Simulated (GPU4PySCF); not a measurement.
Si(Ph)(OMe)3 (C₉H₁₄O₃Si), SMILES CO[Si](OC)(OC)c1ccccc1. The structure is a stationary point at PBE-D3(BJ)/def2-TZVP. The isomer is the one that the SMILES or the coordinates give; other isomers of the formula were not compared. One conformer was computed; it need not be the lowest.

Computed equilibrium geometry at PBE-D3(BJ)/def2-TZVP (GPU4PySCF confirms it by a frequency run) as a Z-matrix (one conformer of several):
```
C
C 1 1.4057
H 2 1.0915 1 119.20
C 2 1.3963 3 119.97 1 -180.00
H 4 1.0917 2 119.95 3 -0.01
C 4 1.3968 5 119.99 2 -180.00
H 6 1.0916 4 120.07 5 0.00
C 6 1.3972 7 120.02 4 -180.00
H 8 1.0916 6 120.07 7 0.00
C 8 1.3956 9 120.02 6 180.00
H 10 1.0932 8 119.39 9 0.00
Si 1 1.8616 2 122.49 3 0.07
O 12 1.6502 1 112.89 2 -123.11
C 13 1.4258 12 121.30 1 55.20
H 14 1.0985 13 107.82 12 -178.43
H 14 1.1031 15 108.73 13 -121.03
H 14 1.1032 15 108.66 16 -117.84
O 12 1.6503 13 101.57 14 176.37
C 18 1.4258 12 121.29 13 -176.19
H 19 1.0985 18 107.81 12 179.13
H 19 1.1030 20 108.74 18 121.01
H 19 1.1033 20 108.66 21 117.84
O 12 1.6555 13 112.40 14 -63.34
C 23 1.4273 12 122.09 13 -57.07
H 24 1.0986 23 108.01 12 -179.84
H 24 1.1024 25 108.85 23 121.05
H 24 1.1024 25 108.86 26 117.88
```
